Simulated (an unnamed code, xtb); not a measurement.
Ranking isomers of C3H5BrOSi

3 gas-phase structures of C3H5BrOSi, from a drawn sample of its isomers (lower ones may exist). Each was relaxed with GFN2-xTB; where two conformers were screened, the lower at r2SCAN-D4/def2-SVP is listed:

A. `BrCC1=C[SiH2]O1`, a singlet
B. `Br[SiH2]OC1=CC1`, a singlet
C. `BrC1=C[SiH2]OC1`, a singlet

Problem. Make a reasoned guess at their ranking by r2SCAN-D4/def2-SVP single-point energy.

Solution. Calculated order at r2SCAN-D4/def2-SVP: C (0.0), A (20.3), B (21.6) kcal/mol.

Energies above the lowest of each column, in kcal/mol; the last columns are at B3LYP/def2-SVP geometries and were run for some of them only (a dash: not run or not comparable):

```
structure  GFN2-xTB  HF/STO-3G  r2SCAN-D4/def2-SVP  B3LYP/def2-SVP  CCSD(T)/def2-SVP + ΔMP2/def2-TZVPP
        C       0.0        0.0                 0.0             0.0                                 0.0
        A      24.0       29.2                20.3            17.8                                18.4
        B       7.6       40.0                21.6               –                                   –
```

Every level run on C puts it lowest or level with the lowest. Some further structures that were screened fall inside this span and aren't listed. Flexible structures stand in one conformer each, not always the lowest. Frequencies (GFN2-xTB) were run for A, C alone. ΔMP2 is the change of the MP2 energy from the smaller to the larger basis.

Programs: unnamed code, xtb 6.7.1.

Wall times with 11 atoms in the input: unnamed code (12 runs), 0.22 to 27 s each. They ran on 4 threads of Arm Neoverse V1. Each time covers all that its run computed. The hosts were shared, and the unnamed code was a development build.
